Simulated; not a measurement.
Rg, 111 electrons, occupied as [Hg] 5f14 6p5 6d10 7s1 7d1 (a chosen configuration; the ground configuration is not known).

Method: Dirac Kohn-Sham, PBE, spin-unpolarised, spherical densities, point nucleus; open shells fill j = l - 1/2 first; computed with a radial shooting solver on a logarithmic mesh with Libxc functionals.

Energy parts (hartree):
part                        energy
total                  -46344.6197
kinetic                 67040.9760
electron-nucleus      -129214.2898
Hartree                 16521.5019
exchange-correlation     -692.8077

Orbitals (lengths in bohr, moments of r in powers of bohr; r(90%) holds 90 % of the orbital's charge):
1s1/2: occ. 2; eigenvalue (hartree) -6915.206; r(90%) 0.0189; small-component weight 2.04e-01
2s1/2: occ. 2; eigenvalue (hartree) -1399.166; r(90%) 0.0658; small-component weight 5.02e-02
2p1/2: occ. 2; eigenvalue (hartree) -1354.314; r(90%) 0.0558; small-component weight 5.03e-02
2p3/2: occ. 4; eigenvalue (hartree) -973.7235; r(90%) 0.0735; small-component weight 3.81e-02
3s1/2: occ. 2; eigenvalue (hartree) -373.5596; r(90%) 0.161; small-component weight 1.76e-02
3p1/2: occ. 2; eigenvalue (hartree) -353.7960; r(90%) 0.154; small-component weight 1.75e-02
3p3/2: occ. 4; eigenvalue (hartree) -261.9252; r(90%) 0.186; small-component weight 1.39e-02
3d3/2: occ. 4; eigenvalue (hartree) -234.2648; r(90%) 0.165; small-component weight 1.38e-02
3d5/2: occ. 6; eigenvalue (hartree) -218.4925; r(90%) 0.173; small-component weight 1.30e-02
4s1/2: occ. 2; eigenvalue (hartree) -106.1048; r(90%) 0.333; small-component weight 6.82e-03
4p1/2: occ. 2; eigenvalue (hartree) -96.86872; r(90%) 0.332; small-component weight 6.70e-03
4p3/2: occ. 4; eigenvalue (hartree) -70.80347; r(90%) 0.392; small-component weight 5.30e-03
4d3/2: occ. 4; eigenvalue (hartree) -57.39776; r(90%) 0.388; small-component weight 5.07e-03
4d5/2: occ. 6; eigenvalue (hartree) -53.17650; r(90%) 0.404; small-component weight 4.78e-03
4f5/2: occ. 6; eigenvalue (hartree) -35.57238; r(90%) 0.387; small-component weight 4.43e-03
4f7/2: occ. 8; eigenvalue (hartree) -34.33596; r(90%) 0.394; small-component weight 4.31e-03
5s1/2: occ. 2; eigenvalue (hartree) -27.31574; r(90%) 0.648; small-component weight 2.56e-03
5p1/2: occ. 2; eigenvalue (hartree) -23.30130; r(90%) 0.666; small-component weight 2.44e-03
5p3/2: occ. 4; eigenvalue (hartree) -15.91023; r(90%) 0.786; small-component weight 1.87e-03
5d3/2: occ. 4; eigenvalue (hartree) -10.33624; r(90%) 0.849; small-component weight 1.63e-03
5d5/2: occ. 6; eigenvalue (hartree) -9.29152; r(90%) 0.886; small-component weight 1.52e-03
5f5/2: occ. 6; eigenvalue (hartree) -2.75982; r(90%) 1.09; small-component weight 1.08e-03
5f7/2: occ. 8; eigenvalue (hartree) -2.54533; r(90%) 1.12; small-component weight 1.04e-03
6s1/2: occ. 2; eigenvalue (hartree) -4.98693; r(90%) 1.33; small-component weight 7.48e-04
6p1/2: occ. 2; eigenvalue (hartree) -3.58558; r(90%) 1.45; small-component weight 6.47e-04
6p3/2: occ. 3; eigenvalue (hartree) -2.08777; r(90%) 1.80; small-component weight 4.30e-04
6d3/2: occ. 4; eigenvalue (hartree) -0.58028; r(90%) 2.51; small-component weight 2.40e-04
6d5/2: occ. 6; eigenvalue (hartree) -0.46774; r(90%) 2.73; small-component weight 2.05e-04
7s1/2: occ. 1; eigenvalue (hartree) -0.53363; r(90%) 3.46; small-component weight 1.16e-04
7p1/2: occ. 0; eigenvalue (hartree) -0.26175; r(90%) 4.43; small-component weight 7.10e-05
7p3/2: occ. 0; eigenvalue (hartree) -0.14279; r(90%) 6.22; small-component weight 3.59e-05
7d3/2: occ. 1; eigenvalue (hartree) -0.02638; r(90%) 15.1; small-component weight 3.40e-06
7d5/2: occ. 0; eigenvalue (hartree) -0.02544; r(90%) 15.4; small-component weight 3.30e-06

The highest occupied level is 7d3/2 at -0.718 eV. The configuration is held as typed, so some empty levels lie below it. Summed over all electrons, <r^2> = 187.4 bohr^2, which gives a Langevin (diamagnetic) susceptibility term of -148 x 10^-6 cm^3/mol.

Timing: the run behind this needed 0.27 s of wall time on one thread of Arm Neoverse V2. The host was shared with other jobs.
